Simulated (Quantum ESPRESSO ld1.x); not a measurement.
Q: All-electron atom: Cf60+ in [Kr] 4d2. All-electron calculation, scalar-relativistic Kohn-Sham, revPBE, spin-unpolarised, spherical densities, point nucleus. Program: ld1.x of Quantum ESPRESSO 7.5. Some entries of the table are withheld. Estimate them.

| orbital | occ. | eigenvalue (eV) | <r> (bohr) |
|---|---|---|---|
| 1s | 2 | -139339 | 0.01236 |
| 2s | 2 | -29521.0 | (1) |
| 2p | 6 | -24555.9 | 0.04930 |
| 3s | 2 | -10066.8 | (2) |
| 3p | 6 | -8696.15 | 0.1377 |
| 3d | 10 | -7668.61 | (3) |
| 4s | 2 | -4743.51 | 0.2657 |
| 4p | 6 | -4241.34 | (4) |
| 4d | 2 | -3832.41 | (5) |
| 5s | 0 | -2743.45 | 0.4524 |
| 5p | 0 | -2513.53 | 0.4777 |

A: 
(1) 2s <r> (bohr): 0.05185
(2) 3s <r> (bohr): 0.1326
(3) 3d <r> (bohr): 0.1252
(4) 4p <r> (bohr): 0.2809
(5) 4d <r> (bohr): 0.2785

The run behind this took 0.74 s (wall time) on one thread of Intel Xeon at 2.6 GHz. The host was shared with other jobs, which can slow a run.
